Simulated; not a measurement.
`OP/N=C/CCl` + `N[SiH3]` → `OPN[SiH3]` + `N=CCCl`  (ligand exchange at a P–N bond)

Gas-phase electronic energies from the program, PBE0-D4/def2-TZVP geometries. CCSD(T)/CBS adds triple-zeta CCSD(T) − MP2 to the extrapolated MP2 energy (def2 sets, frozen cores). This one scheme is used for every species. Functionals use def2-TZVPP. B3LYP here is the variant with VWN-RPA as its local correlation; programs differ in this. HSE06 is defined as in plane-wave codes. One conformer a species, not always the lowest.

```
             level  ΔE (kJ/mol)  difference from CCSD(T)/CBS
            PBE-D4        -16.1                          3.7
         revPBE-D4        -15.9                          3.9
           BLYP-D4        -13.7                          6.1
         r2SCAN-D4        -15.5                          4.3
            B97M-V        -13.6                          6.2
           PBE0-D4        -17.8                          2.0
        r2SCANh-D4        -16.2                          3.6
        r2SCAN0-D4        -17.1                          2.7
          HSE06-D4        -17.5                          2.3
          BHLYP-D4        -17.0                          2.8
      CAM-B3LYP-D4        -16.7                          3.1
           ωB97X-V        -19.5                          0.3
           ωB97M-V        -19.0                          0.8
            B2PLYP        -14.9                          4.9
          PBE-QIDH        -18.6                          1.2
               PBE        -14.7                          5.1
            revPBE        -12.8                          7.0
            r2SCAN        -15.5                          4.3
             B3LYP        -12.7                          7.1
           r2SCANh        -16.2                          3.6
           r2SCAN0        -17.1                          2.7
             HSE06        -16.4                          3.4
         CAM-B3LYP        -15.6                          4.2
           LC-ωPBE        -20.5                         -0.7
RPA@PBE/def2-TZVPP        -19.8                          0.0
       HF/def2-SVP        -21.5                         -1.7
      MP2/def2-SVP        -23.2                         -3.4
     CCSD/def2-SVP        -24.5                         -4.7
  CCSD(T)/def2-SVP        -24.0                         -4.2
     HF/def2-TZVPP        -12.5                          7.3
    MP2/def2-TZVPP        -17.9                          1.9
SCS-MP2/def2-TZVPP        -17.3                          2.5
   CCSD/def2-TZVPP        -18.8                          1.0
CCSD(T)/def2-TZVPP        -18.8                          1.0
     HF/def2-QZVPP        -12.8                          7.0
    MP2/def2-QZVPP        -18.6                          1.2
SCS-MP2/def2-QZVPP        -17.9                          1.9
      HF/CBS(def2)        -12.8                          7.0
     MP2/CBS(def2)        -18.9                          0.9
    CCSD/CBS(def2)        -19.8                          0.0
       CCSD(T)/CBS        -19.8                            0
```

Largest T1 diagnostic among the species: 0.013.

Leaving LDA and LC-ωPBE aside and taking each functional with its dispersion term where it has one, the values spread over 6.0 kJ/mol, from ωB97X-V to B97M-V. LDA lies −3.5 kJ/mol from PBE without D4. At CCSD(T), def2-SVP lies −4.2 kJ/mol from the extrapolated value and def2-TZVPP +1.0 kJ/mol.

CCSD(T)/CBS has its own doubt, a few kJ/mol and more with outer-core shells, so smaller differences from it don't rank the levels.

Wall times of runs on species here (7 to 11 atoms): BLYP-D4/def2-TZVPP single point (4 runs), 0.5 to 3 s each; PBE0-D4/def2-TZVPP single point (4 runs), 0.6 to 4.4 s each; B3LYP-D4/def2-TZVPP single point (4 runs), 0.85 to 7 s each; r2SCANh-D4/def2-TZVPP single point (4 runs), 1.2 to 8 s each; MP2/def2-QZVPP single point (3 runs), 17 to 30 s each; PBE0-D4/def2-TZVP vibrational analysis (4 runs), 15 s to 2.9 min each. They ran on 2 to 4 threads of Arm Neoverse V1 or Arm Neoverse V2. The hosts were shared, so the times are rough. The program was a development build.
